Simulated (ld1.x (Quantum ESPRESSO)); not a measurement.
## Pseudopotential generation for cadmium (Cd): TM, LDA (PZ), scalar-relativistic.

cadmium (Cd), norm-conserving Troullier–Martins (Kleinman–Bylander form), made with ld1.x (Quantum ESPRESSO) 7.5 (LDA (PZ), scalar-relativistic). Core [Ar] 3d10, reference 4s2 4p6 4d10 5s1.5 5p0 (charge +0.5). Waves: 4s (bound): rc 1.45 bohr; 4p (bound): rc 1.40 bohr; 4d (bound): rc 1.20 bohr. Local part: all-electron potential smoothed inside 0.95 bohr (lloc = -2). Core correction: Bessel-smoothed model core inside 0.80 bohr.

Occupied shells without a wave of their own: 5s. They enter only through the test configuration that unscreens the potential, and ld1.x also counts them in the model core charge.

All-electron outer shells of the reference configuration (LDA (PZ), scalar-relativistic, ld1.x):

```tsv
shell	level (eV)	outermost node (bohr)	outermost maximum (bohr)
3d	-398.26	–	0.27
4s	-110.13	0.43	0.79
4p	-71.28	0.43	0.84
4d	-16.16	0.42	0.98
5s	-9.59	1.06	2.26
5p	-4.32	1.19	2.98
```

Results:

```
Cutoffs needed           : 90 Ry and 140 Ry (the cutoffs (Ry, on a coarse ladder) from which the occupation-weighted sum of valence levels, in a spherical-Bessel basis at the reference potential, stays within 10 and 1 mRy of its value at 400 Ry)
Ghost test               : no extra level below or beside the all-electron valence levels (s, p, d, f tested) (spherical-Bessel basis up to 400 Ry, 20 bohr box)
Largest excitation error : -6152 meV (all-electron minus pseudo) for 4s2 4p6 4d9 5s0 5p0, out of 7 test configurations
```

The potential misses its own reference levels by up to 1.8 eV, so it is not fit for use. ld1.x takes every shell without a wave as core, so the model core holds the 5s electrons as well and exchange and correlation see them twice. This cancels in the reference configuration, but the file is broken for other ones, and its errors say nothing about a proper core correction.

Generation and tests took about 4.2 s on one core of a shared server CPU.
